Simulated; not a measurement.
Reactions of C2H5Cl, SMILES `CCCl`.

Gas-phase electronic energies from the program, PBE0-D4/def2-TZVP geometries. CCSD(T)/CBS adds triple-zeta CCSD(T) − MP2 to the extrapolated MP2 energy (def2 sets, frozen cores). This one scheme is used for every species, atoms too. Functionals use def2-TZVPP. No spin–orbit coupling; open shells (•) take unrestricted orbitals. Spin–orbit coupling would lower the free atoms: a little for C, Cl. Elements past krypton have def2 core potentials. Bonds to Te are less sure, by a few kJ/mol each and by 10 to 20 or more in all where they break to atoms, as the def2 sets lack core-valence functions. One conformer a species, not always the lowest.

| reaction | LDA (SPW92) (eV) | CCSD/CBS(def2) (eV) | B2PLYP (eV) |
| --- | --- | --- | --- |
| `CCCl` → `CCl` + `[CH2]` (triplet) | 5.38 | 4.49 | 4.51 |
| `CCCl` + `CCO` → `CCOC` + `CCl` | 0.47 | 0.49 | 0.45 |
| `CCCl` + `B[SiH2]O` → `B[SiH2]OCC` + HCl | 0.20 | 0.25 | 0.25 |
| `CCCl` → 2 C• + Cl• + 5 H• | 33.98 | 29.66 | 29.70 |
| `CCCl` + H₂Te → `ClC[TeH]` + CH₄ | 0.18 | 0.08 | 0.09 |
| `CCCl` + `[OH][AlH2]` → `CC[O][AlH2]` + HCl | 0.25 | 0.31 | 0.30 |
| `CCCl` + `FB(F)S` → `CSB(F)F` + `CCl` | 0.22 | 0.19 | 0.17 |
| `CCCl` + `NC=O` → `NC(=O)CCl` + CH₄ | -0.36 | -0.23 | -0.24 |

**Question.** Give the CCSD(T)/CBS values in the same order. (Best estimate.)

**Answer.** Computed: 4.61, 0.50, 0.25, 30.01, 0.05, 0.32, 0.18, -0.25 eV.

Largest T1 diagnostic: 0.016, for `NC=O`.

Wall-clock times of runs on species here (2 to 14 atoms): PBE0-D4/def2-TZVPP single point (17 runs), 0.2 to 4.4 s each on 2 to 4 threads; PBE0-D4/def2-TZVP vibrational analysis (17 runs), 1.5 s to 5.2 min each on 2 to 4 threads, plus one NVIDIA H100 GPU for one of the runs. They ran on various AMD EPYC and Arm Neoverse processors (where recorded). Some hosts and some GPUs were shared, and the program was a development build.
